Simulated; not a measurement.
`CN[SiH](Cl)Cl` → `[CH2]` (triplet) + `N[SiH](Cl)Cl` at 298.15 K and 1 bar (formal loss of a carbene).

Computed with an electronic-structure code on PBE0-D4/def2-TZVP structures; ΔE is electronic, products minus reactants. CCSD(T)/CBS is the MP2 limit (def2-TZVPP, def2-QZVPP) plus CCSD(T) − MP2 in def2-TZVPP, frozen cores. This one scheme is used for every species. Triplets are unrestricted, without spin–orbit coupling. One conformer a species, not always the lowest.

| species | CCSD(T)/CBS energy (Eh) | H − E (kJ/mol) | S (J/(mol·K)) |
| --- | --- | --- | --- |
| `CN[SiH](Cl)Cl` | -1304.53018 | 198.4 | 364.0 |
| `[CH2]` (triplet) | -39.09499 | 55.4 | 195.3 |
| `N[SiH](Cl)Cl` | -1265.28357 | 119.2 | 329.0 |

H − E and S are ideal-gas, rigid-rotor, harmonic terms from PBE0-D4/def2-TZVP, for one conformer and one mirror image of each species, with the whole ground term of open shells counted as degenerate. 1 Eh = 2625.50 kJ/mol, R = 8.31446 J/(mol·K).

Task: By hand: ΔE, ΔH, ΔS and ΔG.

Result: ΔE = (-39.09499) + (-1265.28357) − (-1304.53018) = 0.15162 Eh = 398.1 kJ/mol. Δ(H − E) = 55.4 + 119.2 − 198.4 = -23.8, so ΔH = 374.3 kJ/mol. ΔS = 195.3 + 329.0 − 364.0 = 160.3 J/(mol·K). ΔG = 374.3 − 298.15 × (160.3)/1000 = 326.5 kJ/mol.

Task: By hand: the equilibrium constant, and the temperature at which ΔG would vanish if ΔH and ΔS stayed fixed.

Result: log₁₀ K = −ΔG/(RT ln 10) = -57.2. ΔG = 0 at ΔH/ΔS = 2335 K.

The number of gas molecules changes by +1, which sets the sign of ΔS. A doubt of 5 kJ/mol in ΔE shifts log₁₀ K by 0.9 here. Other conformers and mirror images would add mixing entropy, several J/(mol·K) or more a flexible species. A triplet takes part, so the spin changes. These are equilibria of isolated gas molecules and say nothing of rates. Largest T1 diagnostic: 0.011 (customary marks: 0.02 for closed shells, 0.045 for open ones).

Wall times of runs on species here (3 to 10 atoms): PBE0-D4/def2-TZVPP single point (3 runs), 0.5 to 2.9 s each on 2 to 4 threads; CCSD(T)/def2-QZVPP single point, 5.5 s on 2 threads; MP2/def2-QZVPP single point (2 runs), 14 to 19 s each on 2 to 4 threads; PBE0-D4/def2-TZVP vibrational analysis (3 runs), 1.9 s to 2.3 min each on 2 to 4 threads. They ran on AMD EPYC 7R13 or Intel Xeon Platinum 8488C (where recorded). Some hosts were shared with other jobs. The program was a development build.
